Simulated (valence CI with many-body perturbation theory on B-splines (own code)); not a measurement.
E1 line list for Bh91+

Computed by relativistic CI+MBPT: six valence electrons over a frozen Dirac-Fock core [Ne], radial functions for each j: 9 s, 9 p, 8 d, 6 f, 3 g, 1 h, with the one-electron correlation potential Σ1, the two-electron term Σ2, the three-electron term Σ3, Breit, model QED; selected CI, second order for the rest, scaled by the run's own slope (own B-spline code, finite nucleus).

The last digits are not significant, and no measured levels were compared; by estimate large intervals hold to a few tenths of a per cent, small ones and those within an open d or f shell to about a per cent. Among the levels kept, up to 1500 cm⁻¹ of a level comes from second order outside the variational space, and about a tenth of that is noise between levels of different J, which matters for small intervals.

Lines 1 to 50 of 181 in falling wavelength, among levels below 25092 × 10³ cm⁻¹, chosen from the strongest by gf and those to the six lowest levels. Wavelengths and rates use the calculated energies. Electric multipoles are in the length gauge with retardation, E1 and E2 with the static RPA response of the core. Weak lines are less certain than strong ones. Lines between different terms over intervals too small for the method are left out, as are lines whose strength nearly cancels. The highest levels of a list are the least certain.

Levels are named by their leading jj configuration (3d3/2^4 stands for four electrons in 3d with j = 3/2), which in mixed levels can hold well under half, so a name can repeat and another be missing. Letters in brackets count levels of one name in rising energy.

| λ vac (Å) | Upper | Lower | A (s⁻¹) | log gf | Branch % |
| --- | --- | --- | --- | --- | --- |
| 51.15 | (3s 3p1/2^2 3p3/2^2 3d3/2) J=2 [a] | (3s^2 3p1/2 3p3/2^2 3d3/2) J=2 [c] | 1.65e+09 | -2.49 | 0.0 |
| 50.08 | (3s 3p1/2^2 3p3/2^2 3d3/2) J=1 [b] | (3s^2 3p1/2 3p3/2^2 3d3/2) J=1 [d] | 2.21e+09 | -2.60 | 0.0 |
| 47.99 | (3s 3p1/2^2 3p3/2^2 3d3/2) J=3 | (3s^2 3p1/2 3p3/2^2 3d3/2) J=2 [c] | 7.82e+09 | -1.72 | 0.1 |
| 45.54 | (3s 3p1/2^2 3p3/2^2 3d3/2) J=1 [b] | (3s^2 3p1/2 3p3/2^2 3d3/2) J=1 [c] | 2.74e+09 | -2.59 | 0.0 |
| 44.78 | (3s 3p1/2^2 3p3/2^2 3d3/2) J=3 | (3s^2 3p1/2 3p3/2^2 3d3/2) J=3 [b] | 2.41e+09 | -2.29 | 0.0 |
| 44.31 | (3s 3p1/2^2 3p3/2^2 3d3/2) J=2 [b] | (3s^2 3p1/2 3p3/2^2 3d3/2) J=1 [d] | 6.35e+09 | -2.03 | 0.0 |
| 43.94 | (3s 3p1/2^2 3p3/2^2 3d3/2) J=4 | (3s^2 3p1/2 3p3/2^2 3d3/2) J=3 [b] | 2.10e+10 | -1.26 | 0.1 |
| 43.72 | (3s 3p1/2^2 3p3/2^2 3d3/2) J=1 [b] | (3s^2 3p1/2 3p3/2^2 3d3/2) J=2 [c] | 2.79e+09 | -2.62 | 0.0 |
| 42.55 | (3s 3p1/2^2 3p3/2^2 3d3/2) J=0 | (3s^2 3p1/2 3p3/2^2 3d3/2) J=1 [c] | 9.67e+09 | -2.58 | 0.0 |
| 40.72 | (3s 3p1/2^2 3p3/2^2 3d3/2) J=2 [b] | (3s^2 3p1/2 3p3/2^2 3d3/2) J=1 [c] | 2.02e+10 | -1.60 | 0.1 |
| 40.58 | (3s^2 3p1/2 3p3/2 3d3/2^2) J=2 | (3s^2 3p1/2 3p3/2^2 3d3/2) J=3 [b] | 2.19e+09 | -2.57 | 0.0 |
| 39.58 | (3s 3p1/2^2 3p3/2^2 3d3/2) J=2 [c] | (3s^2 3p1/2 3p3/2^2 3d3/2) J=1 [d] | 1.62e+10 | -1.72 | 0.0 |
| 39.26 | (3s 3p1/2^2 3p3/2^2 3d3/2) J=2 [b] | (3s^2 3p1/2 3p3/2^2 3d3/2) J=2 [c] | 8.23e+09 | -2.02 | 0.0 |
| 38.73 | (3s^2 3p1/2 3p3/2 3d3/2^2) J=3 [a] | (3s^2 3p1/2 3p3/2^2 3d3/2) J=3 [b] | 6.58e+09 | -1.98 | 0.0 |
| 38.69 | (3s 3p1/2^2 3p3/2^2 3d3/2) J=2 [a] | (3s^2 3p1/2 3p3/2^2 3d3/2) J=3 [a] | 6.95e+09 | -2.11 | 0.1 |
| 38.43 | (3s 3p1/2^2 3p3/2^2 3d3/2) J=1 [a] | (3s^2 3p1/2 3p3/2^2 3d3/2) J=1 [b] | 1.93e+10 | -1.89 | 0.1 |
| 38.37 | (3s 3p1/2^2 3p3/2^3) J=2 | (3s^2 3p1/2 3p3/2^3) J=2 | 2.77e+10 | -1.52 | 0.1 |
| 37.89 | (3s^2 3p1/2 3p3/2 3d3/2^2) J=3 [b] | (3s^2 3p1/2 3p3/2^2 3d3/2) J=2 [c] | 3.39e+09 | -2.29 | 0.0 |
| 37.81 | (3s 3p1/2^2 3p3/2^2 3d3/2) J=3 | (3s^2 3p1/2 3p3/2^2 3d3/2) J=4 | 5.27e+09 | -2.10 | 0.0 |
| 37.51 | (3s^2 3p1/2 3p3/2 3d3/2^2) J=2 | (3s^2 3p1/2 3p3/2^2 3d3/2) J=2 [b] | 6.75e+09 | -2.15 | 0.1 |
| 37.45 | (3s 3p1/2^2 3p3/2^2 3d3/2) J=2 [a] | (3s^2 3p1/2 3p3/2^2 3d3/2) J=2 [a] | 3.58e+10 | -1.42 | 0.4 |
| 37.44 | (3s 3p1/2^2 3p3/2^2 3d3/2) J=1 [c] | (3s^2 3p1/2 3p3/2^2 3d3/2) J=1 [c] | 2.34e+10 | -1.83 | 0.0 |
| 37.21 | (3s 3p1/2^2 3p3/2^2 3d3/2) J=4 | (3s^2 3p1/2 3p3/2^2 3d3/2) J=4 | 3.60e+10 | -1.17 | 0.2 |
| 37.09 | (3s 3p1/2^2 3p3/2^2 3d3/2) J=1 [a] | (3s^2 3p1/2 3p3/2^2 3d3/2) J=0 | 1.58e+10 | -2.01 | 0.1 |
| 36.91 | (3s 3p1/2^2 3p3/2^3) J=2 | (3s^2 3p1/2 3p3/2^3) J=1 | 4.81e+10 | -1.31 | 0.2 |
| 36.86 | (3s 3p1/2^2 3p3/2^2 3d3/2) J=3 | (3s^2 3p1/2 3p3/2^2 3d3/2) J=3 [a] | 4.02e+10 | -1.24 | 0.3 |
| 36.82 | (3s 3p1/2^2 3p3/2^2 3d3/2) J=1 [a] | (3s^2 3p1/2 3p3/2^2 3d3/2) J=2 [a] | 1.88e+10 | -1.94 | 0.1 |
| 36.59 | (3s^2 3p1/2 3p3/2^2 3d3/2) J=1 [a] | (3s^2 3p1/2 3p3/2^3) J=2 | 1.88e+10 | -1.95 | 0.2 |
| 36.29 | (3s 3p1/2^2 3p3/2^2 3d3/2) J=4 | (3s^2 3p1/2 3p3/2^2 3d3/2) J=3 [a] | 2.06e+10 | -1.44 | 0.1 |
| 36.20 | (3s 3p1/2^2 3p3/2^2 3d3/2) J=1 [c] | (3s^2 3p1/2 3p3/2^2 3d3/2) J=2 [c] | 1.34e+10 | -2.10 | 0.0 |
| 36.12 | (3s 3p1/2^2 3p3/2^2 3d3/2) J=2 [a] | (3s^2 3p1/2 3p3/2^2 3d3/2) J=1 [a] | 4.56e+10 | -1.35 | 0.5 |
| 36.06 | (3s^2 3p1/2 3p3/2 3d3/2^2) J=1 | (3s^2 3p1/2 3p3/2^2 3d3/2) J=2 [b] | 8.66e+10 | -1.30 | 0.9 |
| 35.99 | (3s^2 3p1/2 3p3/2 3d3/2^2) J=4 | (3s^2 3p1/2 3p3/2^2 3d3/2) J=3 [b] | 1.16e+10 | -1.69 | 0.0 |
| 35.93 | (3s^2 3p1/2 3p3/2 3d3/2^2) J=3 [a] | (3s^2 3p1/2 3p3/2^2 3d3/2) J=2 [b] | 5.40e+09 | -2.14 | 0.0 |
| 35.86 | (3s^2 3p1/2 3p3/2 3d3/2^2) J=3 [b] | (3s^2 3p1/2 3p3/2^2 3d3/2) J=3 [b] | 2.48e+10 | -1.48 | 0.0 |
| 35.73 | (3s 3p1/2^2 3p3/2^2 3d3/2) J=3 | (3s^2 3p1/2 3p3/2^2 3d3/2) J=2 [a] | 3.32e+10 | -1.35 | 0.2 |
| 35.54 | (3s 3p1/2^2 3p3/2^2 3d3/2) J=1 [a] | (3s^2 3p1/2 3p3/2^2 3d3/2) J=1 [a] | 1.72e+10 | -2.01 | 0.1 |
| 35.50 | (3s 3p1/2^2 3p3/2^2 3d3/2) J=2 [c] | (3s^2 3p1/2 3p3/2^2 3d3/2) J=2 [c] | 3.06e+10 | -1.54 | 0.0 |
| 35.31 | (3s^2 3p1/2 3p3/2^2 3d3/2) J=2 [a] | (3s^2 3p1/2 3p3/2^3) J=2 | 1.50e+10 | -1.85 | 4.1 |
| 35.26 | (3s^2 3p1/2 3p3/2^2 3d3/2) J=1 [a] | (3s^2 3p1/2 3p3/2^3) J=1 | 2.12e+10 | -1.93 | 0.3 |
| 34.63 | (3s 3p1/2^2 3p3/2^2 3d3/2) J=1 [b] | (3s^2 3p1/2 3p3/2^2 3d3/2) J=1 [b] | 2.73e+10 | -1.83 | 0.1 |
| 34.52 | (3s 3p1/2^2 3p3/2^2 3d3/2) J=2 [b] | (3s^2 3p1/2 3p3/2^2 3d3/2) J=2 [b] | 6.15e+10 | -1.26 | 0.2 |
| 34.29 | (3s^2 3p1/2 3p3/2 3d3/2^2) J=2 | (3s^2 3p1/2 3p3/2^2 3d3/2) J=1 [b] | 7.46e+09 | -2.18 | 0.1 |
| 34.28 | (3s^2 3p1/2 3p3/2^2 3d3/2) J=3 [a] | (3s^2 3p1/2 3p3/2^3) J=2 | 1.17e+10 | -1.84 | 0.8 |
| 34.08 | (3s^2 3p1/2 3p3/2^2 3d3/2) J=2 [a] | (3s^2 3p1/2 3p3/2^3) J=1 | 1.18e+10 | -1.99 | 3.2 |
| 34.06 | (3s^2 3p1/2^2 3d3/2 3d5/2) J=2 | (3s^2 3p1/2^2 3p3/2 3d5/2) J=1 | 1.43e+10 | -1.91 | 0.5 |
| 34.01 | (3s^2 3p1/2^2 3p3/2 3d3/2) J=1 | (3s^2 3p1/2^2 3p3/2^2) J=0 | 1.62e+10 | -2.07 | 29.8 |
| 34.00 | (3s 3p1/2^2 3p3/2^2 3d3/2) J=1 [a] | (3s 3p1/2^2 3p3/2^3) J=2 | 6.55e+10 | -1.47 | 0.5 |
| 33.96 | (3s^2 3p1/2 3p3/2 3d3/2^2) J=2 | (3s^2 3p1/2 3p3/2^2 3d3/2) J=3 [a] | 5.97e+10 | -1.29 | 1.0 |
| 33.95 | (3s^2 3p1/2 3p3/2^2 3d3/2) J=1 [b] | (3s^2 3p1/2 3p3/2^3) J=2 | 1.26e+11 | -1.18 | 0.7 |

(1) How does gf follow from A for the line at 37.81 Å?

Answers

(1) gf = 1.4992 × (2J+1)_upper × A / σ², with σ = 2644670 cm⁻¹ and 2J+1 = 7: gf = 0.00791.

The calculation behind this took 5.7 min on one thread of Intel Xeon at 2.3 GHz. The host was shared with other jobs, which can slow a run.
